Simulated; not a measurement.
Species: Cf. Configuration: [Rn] 5f8.5 6d1.5 7s2 (fractional occupations, a model configuration). Calculated with a radial shooting solver on a logarithmic mesh with Libxc functionals: Dirac Kohn-Sham, LDA (Slater exchange, Perdew-Wang correlation), spin-unpolarised, spherical densities, finite nucleus; open shells are shared between the two j in proportion to 2j + 1; Fermi nuclear charge, rms radius 5.84 fm (estimated from 0.836 A^(1/3) + 0.57 fm).

Unscreened Slater integrals over Kohn-Sham orbitals (cm^-1). Large and small components are both included.

| integral | value |
|---|---|
| F0(6d5/2,6d5/2) | 64984 |
| F2(6d5/2,6d5/2) | 32362 |
| F4(6d5/2,6d5/2) | 20856 |
| F0(6d5/2,6d3/2) | 67761 |
| F2(6d5/2,6d3/2) | 33786 |
| G2(6d5/2,6d3/2) | 33668 |
| G4(6d5/2,6d3/2) | 21762 |
| F0(6d5/2,7s1/2) | 58478 |
| G2(6d5/2,7s1/2) | 24633 |
| F0(6d5/2,5f7/2) | 84760 |
| F2(6d5/2,5f7/2) | 23378 |
| F4(6d5/2,5f7/2) | 11668 |
| G1(6d5/2,5f7/2) | 12220 |
| G3(6d5/2,5f7/2) | 9066.8 |
| G5(6d5/2,5f7/2) | 6797.9 |
| F0(6d3/2,6d3/2) | 70907 |
| F2(6d3/2,6d3/2) | 35668 |
| F0(6d3/2,7s1/2) | 60286 |
| G2(6d3/2,7s1/2) | 23355 |
| F0(6d3/2,5f7/2) | 91202 |
| F2(6d3/2,5f7/2) | 27215 |
| G3(6d3/2,5f7/2) | 11295 |
| G5(6d3/2,5f7/2) | 8432.4 |
| F0(7s1/2,7s1/2) | 54702 |
| F0(7s1/2,5f7/2) | 69776 |
| G3(7s1/2,5f7/2) | 3614.1 |
| F0(5f7/2,5f7/2) | 175200 |
| F2(5f7/2,5f7/2) | 86409 |
| F4(5f7/2,5f7/2) | 56273 |
| F6(5f7/2,5f7/2) | 41271 |

Run time: the calculation behind this took 0.31 s of wall time on one thread (processor not recorded).
